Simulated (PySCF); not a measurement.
C7H13O (SMILES CCCC[CH]C(C)=O), doublet, geometry from GFN2-xTB; B3LYP/STO-3G in PySCF.

A correct input:

Here is a job for PySCF.
```python
from pyscf import gto, scf, dft

mol = gto.Mole()
mol.atom = '''
    C     3.614246    0.399419   -1.196015
    C     2.416053    1.012689   -0.481432
    C     1.376988   -0.047412   -0.128256
    C     0.159283    0.569650    0.592008
    C    -0.809820   -0.472856    0.967001
    C    -2.128862   -0.644232    0.459055
    C    -2.643316    0.354542   -0.557687
    O    -2.834287   -1.581368    0.837936
    H     4.343937    1.167015   -1.441934
    H     3.302499   -0.086057   -2.118049
    H     4.096509   -0.343363   -0.564623
    H     2.752643    1.509431    0.431300
    H     1.959731    1.770028   -1.122798
    H     1.829842   -0.804664    0.514114
    H     1.035251   -0.543346   -1.038854
    H    -0.289817    1.330523   -0.045133
    H     0.532157    1.054695    1.501381
    H    -0.476137   -1.226139    1.668245
    H    -1.998123    0.374015   -1.433225
    H    -2.675078    1.351408   -0.122590
    H    -3.646547    0.066597   -0.859369
'''
mol.basis = 'sto-3g'
mol.charge = 0
mol.spin = 1
mol.verbose = 4
mol.build()

mf = dft.UKS(mol)
mf.xc = 'b3lyp'
mf.kernel()
```

It converges to -345.39364 Eh.

Edit:
```diff
 mf.xc = 'b3lyp'
-mf.kernel()
+mf.kernel
+print('E =', mf.e_tot)
```

Predict the outcome of the edited job.

mf.kernel was named but not called. No SCF is run; the script ends without an error and prints an energy of 0.

Edit:
```diff
 mol.atom = '''
-    C     3.614246    0.399419   -1.196015
-    C     2.416053    1.012689   -0.481432
-    C     1.376988   -0.047412   -0.128256
-    C     0.159283    0.569650    0.592008
-    C    -0.809820   -0.472856    0.967001
-    C    -2.128862   -0.644232    0.459055
-    C    -2.643316    0.354542   -0.557687
-    O    -2.834287   -1.581368    0.837936
-    H     4.343937    1.167015   -1.441934
-    H     3.302499   -0.086057   -2.118049
-    H     4.096509   -0.343363   -0.564623
-    H     2.752643    1.509431    0.431300
-    H     1.959731    1.770028   -1.122798
-    H     1.829842   -0.804664    0.514114
-    H     1.035251   -0.543346   -1.038854
-    H    -0.289817    1.330523   -0.045133
-    H     0.532157    1.054695    1.501381
-    H    -0.476137   -1.226139    1.668245
-    H    -1.998123    0.374015   -1.433225
-    H    -2.675078    1.351408   -0.122590
-    H    -3.646547    0.066597   -0.859369
+Cc     3.61424555    0.39941865   -1.19601457
+C     2.41605260    1.01268888   -0.48143226
+C     1.37698829   -0.04741194   -0.12825643
+C     0.15928266    0.56965020    0.59200839
+C    -0.80981995   -0.47285613    0.96700073
+C    -2.12886193   -0.64423156    0.45905463
+C    -2.64331553    0.35454242   -0.55768662
+O    -2.83428716   -1.58136827    0.83793638
+H     4.34393693    1.16701503   -1.44193397
+H     3.30249949   -0.08605667   -2.11804875
+H     4.09650889   -0.34336276   -0.56462344
+H     2.75264348    1.50943065    0.43130017
+H     1.95973128    1.77002798   -1.12279773
+H     1.82984240   -0.80466438    0.51411371
+H     1.03525063   -0.54334611   -1.03885416
+H    -0.28981711    1.33052280   -0.04513275
+H     0.53215746    1.05469533    1.50138072
+H    -0.47613735   -1.22613858    1.66824528
+H    -1.99812311    0.37401496   -1.43322475
+H    -2.67507840    1.35140769   -0.12258998
+H    -3.64654731    0.06659718   -0.85936852
 '''
```

Predict the outcome of the edited job.

The element symbol of atom 1 was typed as Cc. The program stops before any SCF cycle: `RuntimeError: Unsupported atom symbol CC`.

Edit:
```diff
 mol.charge = 0
-mol.spin = 1
 mol.build()
```

Predict the outcome of the edited job.

spin was left out for an open shell. The program stops before any SCF cycle: `RuntimeError: Electron number 63 and spin 0 are not consistent`.

Edit:
```diff
 mol.charge = 0
-mol.spin = 1
+mol.spin = 3
 mol.build()
```

What happens when this is run?

The spin was typed as 3, another state of the same parity. The run ends without an error, but with the wrong result: -345.22710 Eh against -345.39364 Eh for the correct input (104.5 kcal/mol). Signs: electrons (alpha, beta) 33, 30 in place of 32, 31; <S^2> 3.75 in place of 0.78.

Edit:
```diff
 mf.xc = 'b3lyp'
+mf.max_cycle = 3
 mf.kernel()
```

Predict the outcome of the edited job.

max_cycle is too small for the SCF. The run doesn't converge: `SCF not converged.`.
